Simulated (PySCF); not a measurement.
# Orbital picture of RbAt

TPSSh at R = 3.322 Å; basis Rb def2-SVP with ECP28, At def2-SVP with ECP60; scalar-relativistic core potentials; PySCF 2.14. State: ¹Σ⁺ (singlet), closed shell. Only the outer orbitals are listed, counted within each symmetry, core potentials removing the inner ones.

```
orbital  occ.  ε (eV)  on Rb (%)   main shells (%)
     4σ     2  -34.55        100          100 Rb s
     5σ     2  -17.65         76  76 Rb p, 24 At s
     3π     2  -17.59        100          100 Rb p
     3π     2  -17.59        100          100 Rb p
     6σ     2  -16.84         25  76 At s, 24 Rb p
     7σ     2   -4.89          8           92 At p
     4π     2   -4.53          4           96 At p
     4π     2   -4.53          4           96 At p
     8σ     0   -1.76         97  84 Rb s, 13 Rb p
     5π     0   -0.35        100  87 Rb p, 12 Rb d
     5π     0   -0.35        100  87 Rb p, 12 Rb d
```

Q: Which are the highest filled and the lowest empty level, where do they sit, and how wide is the gap?

A: Highest filled 4π at -4.53 eV (in %: 96 At p); lowest empty 8σ at -1.76 eV (in %: 84 Rb s, 13 Rb p); the gap at TPSSh is 2.77 eV.

```
bond order (Mayer)                               : 0.66
⟨S²⟩                                             : 0.000
charge on Rb (Mulliken, basis-dependent)         : 0.65
charge on Rb (Löwdin, basis-dependent)           : 0.39
dipole moment (positive dipole means Rb(−)At(+)) : -11.70 D
```

These are scalar-relativistic numbers at best; spin–orbit coupling would shift them, the dissociation energy most.
